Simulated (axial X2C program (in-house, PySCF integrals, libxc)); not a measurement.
# Photoelectron levels of CnN⁻ by EOM-IP-CCSD

Calculated with an in-house all-electron X2C program for linear molecules (integrals from PySCF): two-component X2C with atomic mean-field Coulomb and Gaunt terms, Gaussian nuclei, basis Cn dyall-acv3z, N dyall-av3z with contracted cores.

R = 2.194 Å (1.090 times 2.013 Å, the PBE0 minimum at charge -1 for the lowest determinant).

Vertical detachment energies of CnN⁻ to the states of CnN:

| Ω of CnN | vertical detachment energy (eV) | above lowest (cm⁻¹) | ionised spinor | one-hole weight |
| --- | --- | --- | --- | --- |
| 1/2 | 2.237 | 0 | 30% N pσ, 24% N pπ, 16% Cn pσ | 0.89 |
| 3/2 | 2.369 | 1060 | 83% N pπ, 9% Cn dπ | 0.79 |
| 5/2 | 6.051 | 30761 | 100% Cn dδ | 0.94 |
| 1/2 | 6.098 | 31137 | 45% Cn dσ, 37% Cn dπ, 12% N pσ | 0.81 |

This point took 67 s on 1 thread of Arm Neoverse V1, with other jobs on the host.

Reference electrons by ω block (each with its −ω partner): 1/2: 32, 3/2: 18, 5/2: 8, 7/2: 2. 18 electrons of CnN⁻ correlated (inner shells frozen), 90 natural virtual spinors (a truncated set); levels can be off by some tenths of an eV. Roots sought by Ω: (1/2: 4, 3/2: 3, 5/2: 1); the list ends where they run out and leaves out roots under 60 % one-particle weight. The solver can skip a root, and states that need a further excitation, which the method places far too high, are missing though they may lie low or lowest. T1 of the reference 0.033 (Lee–Taylor). Number of frozen shells: Cn 6 s, 5 p, 3 d, 2 f; N 1 s. The closed-shell reference lies 0.18 eV above the lowest PBE0 determinant. Large amplitudes in the reference (orbital relaxation or multireference character) lower the reliability. Left out with split weight: Ω = 3/2 at 5.91 eV (0.45).
